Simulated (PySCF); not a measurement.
**Electronic structure of At (astatine, neutral) at the UHF level**

Configuration: [Xe] 4f14 5d10 6s1 6p6, 2S determinant (an excited configuration). Computed with PySCF 2.14 in ANO-RCC-VTZP, with the spin-free X2C one-electron Hamiltonian (Gaussian nucleus).

| Property | Result |
| --- | --- |
| Total energy | -22865.639552 hartree |
| One-electron energy | -31210.9618 hartree |
| Hartree (Coulomb) energy | 8760.3258 hartree |
| Exchange energy | -415.0036 hartree |
| ⟨S²⟩ | 0.7873 |
| ⟨L²⟩ | 0.000 |
| Sum of ⟨r⟩ | 52.13 bohr |
| Sum of ⟨r²⟩ | 79.60 bohr² |
| Langevin diamagnetic susceptibility | -63.0 ×10⁻⁶ cm³/mol |

```tsv
shell	electrons	mean orbital energy (eV)	rms radius, mean of both spins (bohr)
1s α	1	-96254.8	0.0172
1s β	1	-96254.7	0.0172
2s α	1	-17615.6	0.0694
2s β	1	-17615.5	0.0694
2p α	3	-15071.4	0.0644
2p β	3	-15071.3	0.0644
3s α	1	-4376.3	0.177
3s β	1	-4376.2	0.177
3p α	3	-3640.5	0.181
3p β	3	-3640.4	0.181
3d α	5	-2880.6	0.165
3d β	5	-2880.6	0.165
4s α	1	-1074.0	0.386
4s β	1	-1073.7	0.386
4p α	3	-827.87	0.412
4p β	3	-827.73	0.412
4d α	5	-539.03	0.435
4d β	5	-538.96	0.435
4f α	7	-225.72	0.453
4f β	7	-225.66	0.453
5s α	1	-215.12	0.843
5s β	1	-214.43	0.843
5p α	3	-141.15	0.949
5p β	3	-140.79	0.949
5d α	5	-51.991	1.19
5d β	5	-51.453	1.19
6s α	1	-28.427	2.11
6p α	3	-11.895	2.81
6p β	3	-9.232	2.81
```

Spin-orbit coupling, which splits the p, d and f shells strongly at this Z, is absent.

Densities and radii are taken from the X2C orbitals without a picture-change correction, which distorts them close to the nucleus.
